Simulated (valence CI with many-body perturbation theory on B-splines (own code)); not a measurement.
**Energy levels of Db23+**

Computed by valence CI with perturbative core correlation (CI+MBPT): four valence electrons over a frozen Dirac-Fock core [Xe] 4f14 5d10, radial functions for each j: 7 s, 7 p, 7 d, 7 f, 4 g, 2 h, with the one-electron correlation potential Σ1 (screened to all orders), the two-electron term Σ2, the three-electron term Σ3, Breit, model QED; selected single and double excitations, second order for the rest, scaled by the run's own slope (own B-spline code, finite nucleus).

No measured spectrum was set against this ion. As an estimate, terms of the open shell hold to a few per cent of their energy, and close levels can change places; configurations with another count of f electrons can be misplaced by thousands of cm⁻¹. The start configuration was taken from a lighter ion of the sequence.

Levels 181 to 200 of 200, with energies above the lowest level, (5f5/2^2 6s^2) J=4. "Leading %" is the weight of the configuration and term that name the level; weights of strongly mixed levels are sums over their largest components and can fall short. In the jj column 3d3/2^4 stands for four electrons in 3d with j = 3/2. Lifetimes count E1, E2, E3, M1 and M2 decay at the calculated energies, and are blank where another channel may lead or the interval is too uncertain; long ones can be off by a factor of two.

```tsv
No.	Configuration	Term	J	E (cm⁻¹)	Leading %	Lifetime	g	Leading jj
181	5f⁴	³H	5	321000	40	162 ns	1.077	5f5/2 5f7/2^3 (74 %)
182	5f⁴	³H	4	321250	29	178 ns	1.051	5f5/2 5f7/2^3 (64 %)
183	5f²6s6p	³D°	1	321540	45	185 ps	0.420	5f5/2^2 6s 6p1/2 (89 %)
184	5f⁴	¹I	6	321700	40	374 ns	1.042	5f5/2 5f7/2^3 (82 %)
185	5f²6s6p	³D°	2	322530	28	224 ps	1.074	5f5/2^2 6s 6p1/2 (90 %)
186	5f⁴	³G	5	323930	52	134 ns	1.105	5f5/2 5f7/2^3 (62 %)
187	5f²6s6p	⁵H°	5	326690	23	1.19 ns	1.063	5f5/2 5f7/2 6s 6p1/2 (92 %)
188	5f⁴	¹D	2	327490	37	112 ns	1.010	5f5/2^2 5f7/2^2 (52 %)
189	5f⁴	³G	3	327830	34	164 ns	1.069	5f5/2 5f7/2^3 (78 %)
190	5f⁴	³K	8	327840	44	537 ns	1.071	5f7/2^4 (69 %)
191	5f²6s6p	³G°	4	330550	25	1.31 ns	1.095	5f5/2 5f7/2 6s 6p1/2 (98 %)
192	5f⁴	³K	8	331240	50	313 ns	1.068	5f5/2 5f7/2^3 (76 %)
193	5f²6s6p	⁵F°	3	333120	24	664 ps	1.167	5f5/2 5f7/2 6s 6p1/2 (85 %)
194	5f²6s6p	⁵D°	0	333960	58	15.5 ns		5f5/2^2 6s 6p1/2 (90 %)
195	5f⁴	³I	7	335350	65	134 ns	1.096	5f5/2 5f7/2^3 (95 %)
196	5f⁴	³F	4	335530	40	94.3 ns	1.074	5f5/2^2 5f7/2^2 (52 %)
197	5f⁴	³H	6	336230	45	117 ns	1.071	5f5/2^2 5f7/2^2 (73 %)
198	5f²6s6p	⁵I°	6	340190	37	326 ps	1.094	5f5/2 5f7/2 6s 6p1/2 (90 %)
199	5f⁴	³G	5	342230	45	166 ns	1.102	5f7/2^4 (55 %)
200	5f⁴	³P	2	343420	29	140 ns	1.121	5f7/2^4 (74 %)
```

Where two levels of one J and parity lie close, their mixing, g and order are uncertain.

The run behind this took 5.2 min of wall time on one thread of Intel Xeon at 2.3 GHz. The host was shared, so the time is rough.
